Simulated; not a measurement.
Reactions of `C[C@@H]1CCC[C@@H](O)C1`.

Calculated with an electronic-structure code (gas phase, PBE0-D4/def2-TZVP geometries, no zero-point term in ΔE). CCSD(T)/CBS adds triple-zeta CCSD(T) − MP2 to the extrapolated MP2 energy (def2 sets, frozen cores). This one scheme is used for every species, atoms too. For atomizations the MP2-based limit and the directly extrapolated one differ by several kJ/mol either way, and by 10 to 25 for some Ge, Se and Sn compounds, so smaller differences from it don't rank the levels. No spin–orbit coupling; open shells (•) take unrestricted orbitals. Spin–orbit coupling would lower the free atoms: a little for C, O. Each species was taken in one conformer, which may not be the lowest.

(1) Order these by ΔE at CCSD(T)/CBS, lowest first. (An estimate is asked.)
A. `C[C@@H]1CCC[C@@H](O)C1` → `CCCCCCC=O`
B. `C[C@@H]1CCC[C@@H](O)C1` → 7 C• + 14 H• + O•
C. `C[C@@H]1CCC[C@@H](O)C1` → `[CH2]` (triplet) + `OC1CCCCC1`
D. `C[C@@H]1CCC[C@@H](O)C1` → `CCCC(=O)CCC`
E. `C[C@@H]1CCC[C@@H](O)C1` → `C[C@H]1CC[C@H](O)CC1`
F. `C[C@@H]1CCC[C@@H](O)C1` + CH₄ → `C[C@@H]1CCC[C@@H](C)C1` + H₂O

Largest T1 diagnostic: 0.012, for `CCCC(=O)CCC`.

Results:

(1) F (-29.1 kJ/mol), E (-3.4 kJ/mol), D (+26.8 kJ/mol), A (+57.6 kJ/mol), C (+439.9 kJ/mol), B (+9043.5 kJ/mol).

Wall times of runs on species here (3 to 24 atoms): PBE0-D4/def2-TZVP vibrational analysis (3 runs), 0.8 to 1.9 s each on 2 threads; PBE0-D4/def2-TZVP relaxation (9 runs), 0.8 to 36 s each on 2 to 4 threads, plus one NVIDIA H100 GPU for 6 of the runs. The processor was AMD EPYC 7R13 (where recorded). Some hosts and some GPUs were shared with other jobs. The program was a development build.
